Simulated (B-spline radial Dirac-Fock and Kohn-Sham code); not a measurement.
The computed values come from a radial B-spline solver: Dirac-Fock (average of configuration) total-energy differences with a finite nucleus, the Breit interaction including its frequency dependence, and self-energy and vacuum-polarisation corrections. Free neutral atoms.

Q: Order these X-ray lines by photon energy, lowest first.
A. Lr Mγ
B. Ag Lβ2
C. Ho Lβ2
D. Tb Lγ5
E. Sn Lβ15
F. Sb Lβ7

A: B (3349.0 eV), E (3905.7 eV), F (4125.7 eV), A (4753.1 eV), D (7847.2 eV), C (7902.4 eV).
